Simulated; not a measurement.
Input (RPA@PBE/cc-pVQZ):

Input:
```yaml
crystal:
  periodic: [false, false, false]
  atoms:
    - {symbol: C, position_ang: [-0.39558635, 1.04640118, -0.09293006]}
    - {symbol: C, position_ang: [-1.18815432, -0.22778082, 0.08963297]}
    - {symbol: C, position_ang: [0.35181269, -0.04602439, -0.01412671]}
    - {symbol: O, position_ang: [1.41250103, -0.69974199, -0.00038146]}
    - {symbol: H, position_ang: [-0.51136367, 2.11496173, -0.20352438]}
    - {symbol: H, position_ang: [-1.74776241, -0.67517187, -0.74820044]}
    - {symbol: H, position_ang: [-1.64931435, -0.47742971, 1.05931933]}
basis:
  gaussian:
    orbitals: cc-pVQZ
hamiltonian:
  xc: pbe
total_charge: -1
magnetization: {spin_polarized: false}
correlation: {method: rpa, electrons: outside_noble_gas}
```

End of the output:

```
integrals: 1.11 GiB planned
1834 factors; integrals over basis functions are off by at most 1.0e-3 eV
mean field: 2.24 GiB planned
mean field evaluation 1: about -5195.5450 eV, gradient 4.9e1 eV
mean field evaluation 2: about -5195.5446 eV, gradient 4.9e1 eV
mean field evaluation 4: about -5199.8150 eV, gradient 2.7e1 eV
mean field evaluation 8: about -5201.2839 eV, gradient 1.7e-1 eV
mean field evaluation 16: about -5201.2840 eV, gradient 9.9e-6 eV
mean field -5201.28403476 eV, -191.1436627205 hartree, gradient 1.0e-6 eV, S^2 0.000000; 0 other end points of the search recorded, 0 dependent functions left out
4 core orbitals not correlated
reference -5174.12819012 eV, -190.1457038370 hartree; 11, 11 occupied and 295, 295 virtual orbitals, 1834 factors
Total energy: -5207.74386549 eV, -191.3810571212 hartree
```

It need not be the lowest isomer of its formula. Whether it binds its extra electron was not tested at this geometry.
